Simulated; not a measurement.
BrCl2HSn, SMILES `[Cl][SnH]([Cl])[Br]`. Charge 0, multiplicity 1. Sn takes the def2 core potential.

Z-matrix (Å, degrees):
```
Sn
Cl 1 2.303
Br 1 2.448 2 107.9
Cl 1 2.303 2 107.0 3 115.9
H 1 1.693 2 110.8 3 -123.2
```

**Question.** What are the harmonic wavenumbers in cm⁻¹ at PBE0-D4/def2-TZVP (finite differences of forces, unscaled)? (An estimate is asked.)

**Answer.** The program gave: 89, 102, 121, 270, 382, 390, 551, 555, 1992.

**Question.** Is this a minimum?

**Answer.** Yes, all 9 modes are real.

**Question.** Give the ideal-gas thermochemistry at 298.15 K and 1 bar (rigid rotor, harmonic oscillator; point group Cs, symmetry number 1).

**Answer.** Zero-point energy 26.6 kJ/mol; H(298) − E = 46.2 kJ/mol; entropy 366.3 J/(mol·K), of which translation 178.7, rotation 125.3, vibration 62.2; G(298) − E = -63.0 kJ/mol. Modes under 100 cm⁻¹ are hindered rotations or soft bends, so the harmonic entropy is rough.

**Question.** And at 400, 500, 600, 800 and 1000 K?

**Answer.** 
```tsv
T (K)	H − E (kJ/mol)	S (J/mol/K)	G − E (kJ/mol)
400	55.3	392.7	-101.7
500	64.7	413.6	-142.1
600	74.4	431.2	-184.4
800	94.2	459.7	-273.6
1000	114.6	482.4	-367.9
```

**Question.** Rotational constants (cm⁻¹)?

**Answer.** 0.05776, 0.03288, 0.02384.

Wall-clock times of runs on this molecule (5 atoms): PBE0-D4/def2-TZVP relaxation, 22 s; PBE0-D4/def2-TZVP vibrational analysis, 36 s. They ran on one NVIDIA H100 GPU, with 2 threads of AMD EPYC 7R13. The hosts and some GPUs were shared with other jobs. The program was a development build.
